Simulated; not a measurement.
Harmonic frequencies (cm⁻¹) at PBE0-D4/def2-TZVP from the program: 29, 70, 91, 122, 197, 343, 350, 375, 418, 441, 576, 728, 753, 774, 834, 902, 925, 938, 1059, 1184, 1258, 1392, 1416, 1508, 1672, 1897, 1909, 2142, 2200, 3007, 3056, 3540, 3624.

Each molecule was computed in one conformer, which needn't be the lowest.

(1) Which molecule is it?
A. `[NH2][AlH][O]C[SiH3]`
B. `NCO[SiH2][AlH2]`
C. `[NH2][Al]([OH])[CH2][SiH3]`
D. `[SiH3]OCCS`

Results:

(1) B.

Wall-clock times of runs on species here: PBE0-D4/def2-TZVP vibrational analysis (4 runs), 78 s to 4.7 min each. They ran on 4 threads of various AMD EPYC, Arm Neoverse and Intel Xeon processors (where recorded). Some shared hosts; development build.
